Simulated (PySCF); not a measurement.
H$_{3}$Cl$_{3}$HfOSi, charge -1, doublet, at a GFN2-xTB geometry (such geometries of metal compounds can be far from the true shape) (the multiplicity is a formal guess) (core potentials on Hf).

Input for PySCF:
```python
from pyscf import gto, scf

mol = gto.Mole()
mol.atom = '''
    Hf    0.129132    0.101364    0.142522
    Cl    1.267948    1.215831    1.788663
    Cl   -0.482923   -1.721246    1.390278
    Cl   -1.059501    1.890892   -0.656323
    O     0.636359   -0.747569   -1.498696
    Si   -0.508435   -1.423640   -2.369409
    H    -1.859721   -1.296839   -1.764920
    H    -0.207272   -2.855039   -2.524354
    H    -0.537228   -0.787936   -3.695554
'''
mol.basis = 'def2-svp'
mol.ecp = {'Hf': 'def2-svp'}
mol.charge = -1
mol.spin = 1
mol.verbose = 3
mol.build()

mf = scf.UHF(mol)
mf = mf.density_fit(auxbasis='def2-universal-jkfit')
mf.kernel()
```

Question: What does this run give for the HOMO energy, nuclear repulsion energy, <S^2>, number of basis functions, total energy, Mulliken (on the basis functions themselves) charges in atom order?

Answer: 
The HOMO energy is -1.72 eV and the nuclear repulsion energy is 557.4269 Eh. The <S^2> is 0.753 and the number of basis functions is 133. The total energy comes out as -1791.2736 Eh and the Mulliken (on the basis functions themselves) charges in atom order comes out as Hf1 0.94, Cl2 -0.46, Cl3 -0.46, Cl4 -0.46, O5 -0.81, Si6 0.88, H7 -0.18, H8 -0.22, H9 -0.22.

These values belong to the state on which the SCF converged, which isn't shown to be the lowest.
